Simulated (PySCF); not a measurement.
Potential energy of MgAt along the bond

Set-up: Mg def2-SVP, At def2-SVP with ECP60; scalar-relativistic core potentials (PySCF 2.14). Energies in eV from Mg + At in their ground configurations at the same level. State: ²Σ⁺ (doublet), unpaired electrons σ ↑.

| R (Å) | UHF-CCSD(T) |
| --- | --- |
| 2.438 | -1.400 |
| 2.546 | -1.633 |
| 2.628 | -1.719 |
| 2.709 | -1.748 |
| 2.790 | -1.733 |
| 2.899 | -1.663 |
| 3.034 | -1.520 |
| 3.197 | -1.304 |

Put a parabola through the three lowest points of the UHF-CCSD(T) curve and estimate Re, k and ωe (reduced mass 21.53 u; 1 eV/Å² = 0.16022 mdyn/Å; ωe = 1302.8·√(k/μ) cm⁻¹).

Through R = 2.628, 2.709, 2.79 Å the second-order coefficient is 3.35 eV/Å², so Re ≈ 2.722 Å, k ≈ 1.07 mdyn/Å and ωe ≈ 291 cm⁻¹. A polynomial fit of higher order to the unrounded UHF-CCSD(T) energies gives Re = 2.719 Å, k = 1.03 mdyn/Å, ωe = 284 cm⁻¹; anharmonicity and rounding make the difference.

The higher-order fit for each curve: UHF-CCSD(T): Re = 2.719 Å, ωe = 284 cm⁻¹, De = 1.75 eV.

Correlated steps freeze 5 core orbitals. Correlated levels converge slowly with the basis: in double zeta they bind strong bonds too weakly, by up to about 1 eV, and carry superposition errors of some tenths. Spin–orbit coupling is left out, which matters for elements this heavy, above all for dissociation energies. The state is the lowest determinant that a PBE0 search found; another state may lie lower at other levels.
